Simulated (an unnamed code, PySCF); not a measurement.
Complex: HF (SMILES F) (first 2 atoms) with CHF3 (SMILES FC(F)F); geometry from B3LYP-D3(BJ)/def2-TZVP, rigid monomers moved along the line of their centres of mass till H2···F3 is 1.83 Å.
(charge 0, multiplicity 1):
| atom | x (Å) | y (Å) | z (Å) |
|---|---|---|---|
| F | 0.2502 | 0.2326 | -0.1442 |
| H | -0.0247 | 0.9142 | 0.4229 |
| F | -0.1677 | 1.1236 | 2.2358 |
| C | 0.2165 | -0.0516 | 2.8006 |
| F | -0.8233 | -0.5347 | 3.4839 |
| F | 1.2103 | 0.2111 | 3.6520 |
| H | 0.5347 | -0.7448 | 2.0234 |

Interaction energies are E(AB) − E(A) − E(B) at the monomers' geometry in the complex; basis-set methods are counterpoise corrected.

Frozen-core correlation. CBS: X⁻³ extrapolation of the correlation energy, Hartree–Fock from the larger set.

Codes used: unnamed code (Gaussian orbitals); PySCF for the dispersion terms. Values without a source in brackets are computed.

PBE/def2-TZVPPD gives -1.74 kcal/mol for the interaction energy.

**Question.** How do the other levels lie against it? Give each less PBE: PBE-D3(BJ)/def2-TZVPPD, r2SCAN/def2-TZVPPD, B3LYP/def2-TZVPPD, wB97M-V/def2-TZVPPD, MP2/CBS(aug-cc-pVDZ, aug-cc-pVTZ), MP2/CBS(aug-cc-pVDZ, aug-cc-pVTZ) + ΔCCSD(T)/aug-cc-pVDZ.

**Answer.** PBE-D3(BJ)/def2-TZVPPD -0.55; r2SCAN/def2-TZVPPD -1.02; B3LYP/def2-TZVPPD 0.20; wB97M-V/def2-TZVPPD -0.80; MP2/CBS(aug-cc-pVDZ, aug-cc-pVTZ) -0.45; MP2/CBS(aug-cc-pVDZ, aug-cc-pVTZ) + ΔCCSD(T)/aug-cc-pVDZ -0.59 kcal/mol. 1 of 6 lie above PBE; the widest gap is to r2SCAN/def2-TZVPPD.

The unnamed code is a program for electronic structure.
